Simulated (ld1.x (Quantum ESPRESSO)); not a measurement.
# Pu: variants of one PAW potential

Base potential:

Pu (Z = 94), PAW, made with ld1.x (Quantum ESPRESSO) 7.5 (PBEsol, scalar-relativistic). Core [Xe] 4f14 5d10, reference 5f6 6s2 6p6 6d0 7s1.5 7p0 (charge +0.5). Waves: 6s (bound): rcut 1.80, rcutus 2.10 bohr; 7s (bound): rcut 1.80, rcutus 2.10 bohr; 6p (bound): rcut 2.50, rcutus 2.85 bohr; 7p (bound, empty): rcut 2.50, rcutus 2.85 bohr; 6d (bound, empty): rcut 2.65, rcutus 2.80 bohr; 6d channel at 1.1 Ry: rcut 2.65, rcutus 2.80 bohr; 5f (bound): rcut 1.40, rcutus 1.80 bohr; 5f channel at 0.95 Ry: rcut 1.40, rcutus 1.80 bohr. Local part: all-electron potential smoothed inside 1.45 bohr (lloc = -1). Core correction: Bessel-smoothed model core inside 1.60 bohr. Augmentation charge: BESSEL, radius 1.50 bohr.

All-electron outer shells of the reference configuration (PBEsol, scalar-relativistic, ld1.x):

| shell | level (eV) | outermost node (bohr) | outermost maximum (bohr) |
| --- | --- | --- | --- |
| 5p | -225.84 | 0.39 | 0.67 |
| 5d | -108.86 | 0.41 | 0.76 |
| 6s | -52.05 | 0.75 | 1.29 |
| 6p | -25.40 | 0.85 | 1.56 |
| 7s | -6.34 | 1.69 | 3.38 |
| 5f | -4.94 | 0.42 | 0.99 |
| 6d | -3.97 | 1.03 | 2.42 |
| 7p | -2.89 | 2.17 | 4.74 |

Cutoffs, loose and tight: the cutoffs (Ry, on a coarse ladder) from which the occupation-weighted sum of valence levels, in a spherical-Bessel basis at the reference potential, stays within 10 and 1 mRy of its value at 400 Ry. They do not see the model core or the augmentation charge, which bear on the density cutoff. Test errors are all-electron minus pseudo excitation energies from the reference, over the configurations 5f6 6s2 6p6 6d0 7s2 7p0; 5f6 6s2 6p6 6d0 7s1 7p0; 5f6 6s2 6p6 6d0 7s0 7p0; 5f5 6s2 6p6 6d0 7s2 7p0; 5f6 6s2 6p6 6d1 7s0 7p0; 5f6 6s2 6p6 6d0 7s1 7p1; 5f6 6s2 6p6 6d1 7s1 7p0. A dash means not determined; rows that change the core or the reference have their own tests. The largest error is taken over the tests solved by every variant that gives reliable tests at all: 5f6 6s2 6p6 6d0 7s0 7p0; 5f6 6s2 6p6 6d0 7s1 7p0; 5f6 6s2 6p6 6d0 7s2 7p0.

A true bound ghost makes a file unfit for plane-wave use even where its test errors are small: the radial tests pick states by their node count and pass the ghost by. Where a test does run into it, the solver fails or the error is huge.

Cutoffs are not given where the Bessel-basis levels miss the radial ones by over 6 mRy, ghosts where they miss by over 20 mRy; a channel whose overlap is not positive is not tested.

A file whose overlap is not positive is unfit for use, and its test errors describe a broken file.

```tsv
change	outcome	bound ghosts	largest test error (meV)
base	generated, overlap not positive	s (p, d not tested, overlap not positive)	-13
local potential all-electron potential smoothed inside 2.65 bohr (lloc = -1)	generated, overlap not positive	not determined (overlap not positive)	-13
waves 6p (bound): rcut 2.50, rcutus 3.16 bohr; 7p (bound): rcut 2.50, rcutus 3.16 bohr	generated, overlap not positive	s (p, d not tested, overlap not positive)	-14
core correction Bessel-smoothed model core inside 1.42 bohr	generated, overlap not positive	s (p, d not tested, overlap not positive)	-13
waves 5f (bound): rcut 1.10, rcutus 1.16 bohr; 5f channel at 0.95 Ry: rcut 1.10, rcutus 1.16 bohr	generated, overlap not positive	s (p, d not tested, overlap not positive)	-13
wave 5f channel at 0.95 Ry: rcut 1.40, rcutus 1.80 bohr becomes 5f channel at 0.1 Ry: rcut 1.40, rcutus 1.80 bohr	generated, overlap not positive	s (p, d not tested, overlap not positive)	-13
all radii but the core radius scaled by about 1.07 (s 2.24, p 3.04, d 2.98, f 1.92 bohr, rcut 1.92/2.66/2.82/1.50); local potential all-electron potential smoothed inside 1.54 bohr (lloc = -1); augmentation BESSEL, radius 1.60 bohr	generated, overlap not positive	not determined (overlap not positive)	test run stopped at test 1 of 7 (negative rho)
local potential all-electron potential smoothed inside 1.64 bohr (lloc = -1)	generated, overlap not positive	not determined (overlap not positive)	-12
waves 6s (bound): rcut 1.80, rcutus 2.22 bohr; 7s (bound): rcut 1.80, rcutus 2.22 bohr	generated, overlap not positive	not determined (overlap not positive)	-13
```

What comes out with this change to the base: waves 6d (bound): rcut 2.18, rcutus 2.32 bohr; 6d channel at 1.1 Ry: rcut 2.18, rcutus 2.32 bohr?

outcome: generated, overlap not positive; bound ghosts: s (p not tested, overlap not positive); largest test error (meV): -13. A file whose overlap is not positive is unfit for use, and its test errors describe a broken file.

What comes out with this change to the base: reference 5f5 6s2 6p6 6d1 7s2 7p0?

outcome: generated, overlap not positive; bound ghosts: s (p, d not tested, overlap not positive); largest test error (meV): -656 over the solved tests; test run stopped at test 7 of 7 (negative rho). A file whose overlap is not positive is unfit for use, and its test errors describe a broken file.

What comes out with this change to the base: fully relativistic?

outcome: generated; bound ghosts: not determined; largest test error (meV): -1.0.

Timing: 12 timed runs behind this took 3.3 to 11 s of wall time each (median 3.8 s), on one thread (processor not recorded).
